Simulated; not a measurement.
The numbers below are computed, except where a source is named.
Q: Species: the radon ion Rn4+. Configuration: [Hg] 6p(up 2, down 0) (the NIST ground configuration). Level of theory: scalar-relativistic Kohn-Sham, PBE, spin-polarised, spherical densities, point nucleus (a radial shooting solver on a logarithmic mesh with Libxc functionals). Some entries of the table are withheld. Estimate them.

| orbital | occ. | eigenvalue (eV) | <r> (bohr) | <r^2> (bohr^2) |
|---|---|---|---|---|
| 1s up | 1 | -98697.28 | 0.01503 | 0.0003147 |
| 1s down | 1 | -98697.22 | 0.01503 | 0.0003147 |
| 2s up | 1 | -18008.15 | 0.06322 | 0.004747 |
| 2s down | 1 | -18008.12 | 0.06322 | 0.004747 |
| 2p up | 3 | -15269.53 | 0.05800 | 0.004119 |
| 2p down | 3 | -15269.49 | 0.05800 | 0.004119 |
| 3s up | 1 | -4449.699 | 0.1631 | 0.03045 |
| 3s down | 1 | -4449.663 | 0.1631 | 0.03045 |
| 3p up | 3 | -3675.682 | 0.1660 | 0.03196 |
| 3p down | 3 | -3675.641 | 0.1660 | 0.03196 |
| 3d up | 5 | -2936.033 | 0.1506 | 0.02652 |
| 3d down | 5 | -2935.996 | 0.1506 | 0.02652 |
| 4s up | 1 | -1094.278 | 0.3565 | 0.1434 |
| 4s down | 1 | -1094.217 | 0.3565 | 0.1434 |
| 4p up | 3 | -840.9629 | 0.3816 | 0.1654 |
| 4p down | 3 | -840.8987 | 0.3816 | 0.1654 |
| 4d up | 5 | -563.2480 | 0.3987 | 0.1832 |
| 4d down | 5 | -563.1759 | 0.3987 | 0.1831 |
| 4f up | 7 | -260.5749 | 0.4070 | 0.1961 |
| 4f down | 7 | -260.4953 | 0.4070 | 0.1961 |
| 5s up | 1 | -245.2957 | 0.7682 | 0.6600 |
| 5s down | 1 | -245.1202 | 0.7682 | 0.6599 |
| 5p up | 3 | (1) | 0.8697 | (2) |
| 5p down | 3 | (3) | 0.8690 | (4) |
| 5d up | 5 | (5) | 1.068 | 1.301 |
| 5d down | 5 | (6) | 1.062 | 1.285 |
| 6s up | 1 | -62.6781 | 1.747 | 3.393 |
| 6s down | 1 | -60.9580 | 1.737 | 3.361 |
| 6p up | 2 | -45.5752 | 2.084 | 4.837 |
| 6p down | 0 | -43.6380 | 2.089 | 4.866 |

A: 
(1) 5p up eigenvalue (eV): -171.3348
(2) 5p up <r^2> (bohr^2): 0.8500
(3) 5p down eigenvalue (eV): -171.1507
(4) 5p down <r^2> (bohr^2): 0.8482
(5) 5d up eigenvalue (eV): -89.5560
(6) 5d down eigenvalue (eV): -89.1612

Run time: the calculation behind this took 0.44 s of wall time on one thread (processor not recorded).
